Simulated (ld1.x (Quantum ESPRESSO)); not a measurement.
Cutoff test, polonium, TM semilocal

```json
{
  "Element": "polonium (Po)",
  "Generator": "ld1.x (Quantum ESPRESSO) 7.5",
  "Type": "norm-conserving Troullier–Martins (semilocal form)",
  "Functional": "PBE",
  "Relativity": "scalar-relativistic",
  "Frozen core": "[Kr] 4d10 4f14",
  "Valence charge": "24",
  "Reference configuration": "5s2 5p6 5d10 6s2 6p4",
  "Partial waves": "5p (bound): rc 1.20 bohr; 5d (bound): rc 1.80 bohr; 5f channel at -0.2 Ry: rc 1.40 bohr; 5s (bound): rc 1.15 bohr",
  "Local potential": "the s channel",
  "Core correction": "none"
}
```

Occupied shells without a wave of their own: 6p, 6s. They enter only through the test configuration that unscreens the potential.

The pseudo-atom Hamiltonian at the reference potential is diagonalised in spherical Bessel functions j_l(qr) that vanish at 20 bohr, with q² up to the cutoff. All-electron valence levels (Ry): 5p -7.8046, 6p -0.4132, 5d -2.4423, 5s -12.6350, 6s -1.2430.

**Question.** How do the lowest levels (Ry) of each channel move with the cutoff, and are there ghosts?

**Answer.**

| cutoff (Ry) | p #1 | p #2 | p #3 | d #1 | f #1 | f #2 | s #1 | s #2 | Σ f·Δε (mRy) |
| --- | --- | --- | --- | --- | --- | --- | --- | --- | --- |
| 8 | -4.4318 | -0.1144 | 0.0485 | -0.3721 | 0.1110 | 0.2312 | -11.1570 | -0.8779 | 46368.8 |
| 18 | -7.2358 | -0.3298 | 0.0284 | -1.5742 | 0.1110 | 0.2311 | -11.8136 | -1.3473 | 14410.4 |
| 30 | -7.6873 | -0.4223 | 0.0230 | -2.2183 | 0.1110 | 0.2311 | -12.0663 | -1.3721 | 4334.9 |
| 50 | -7.7283 | -0.4291 | 0.0226 | -2.4381 | 0.1110 | 0.2310 | -12.5589 | -1.4355 | 751.9 |
| 80 | -7.7991 | -0.4358 | 0.0223 | -2.4421 | 0.1110 | 0.2310 | -12.5922 | -1.4644 | 135.5 |
| 120 | -7.8022 | -0.4366 | 0.0222 | -2.4423 | 0.1110 | 0.2310 | -12.6293 | -1.4666 | 33.7 |
| 180 | -7.8046 | -0.4369 | 0.0222 | -2.4423 | 0.1110 | 0.2310 | -12.6338 | -1.4693 | 3.6 |
| 300 | -7.8047 | -0.4369 | 0.0222 | -2.4423 | 0.1110 | 0.2310 | -12.6350 | -1.4695 | 0.1 |
| 400 | -7.8047 | -0.4369 | 0.0222 | -2.4423 | 0.1110 | 0.2310 | -12.6351 | -1.4695 | 0.0 |

Result: no extra level below or beside the all-electron valence levels (p, d, f, s tested); the semilocal form is local in each channel, so this says nothing of the separable form that plane-wave codes build from it; 10 mRy is reached at 160 Ry and 1 mRy at 230 Ry.

The potential misses its own reference levels by up to 3.1 eV, so it is not fit for use. Its largest configuration-test error is -3012 meV.

The calculation behind this needed 1.5 s (wall time) on one thread (processor not recorded).
